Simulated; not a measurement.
Spin polarisation of the 5d1 shell in La. Start: [Xe] 5d(up 0.5, down 0.5) 6s2; electrons of 5d are moved from spin down to spin up, other shells keep equal spins. All-electron calculation, scalar-relativistic Kohn-Sham, r2SCAN, spin-polarised, spherical densities, finite nucleus; meta-GGA in the generalised Kohn-Sham scheme; Fermi nuclear charge, rms radius of each element as measured or else 0.836 A^(1/3) + 0.57 fm. Program: a radial shooting solver on a logarithmic mesh with Libxc functionals. Estimate the energy gained and the exchange splitting at a moment of 1 Bohr magnetons.

Answer. At moment 1 the spin-polarisation energy is -0.187 eV and the 5d exchange splitting 0.738 eV, that is 0.738 eV per Bohr magneton; E = -I m^2/4 would give I = 0.748 eV.

Cost: of two timed runs behind this, the shorter took 0.23 s of wall time and the longer 0.26 s, on one thread (processor not recorded).
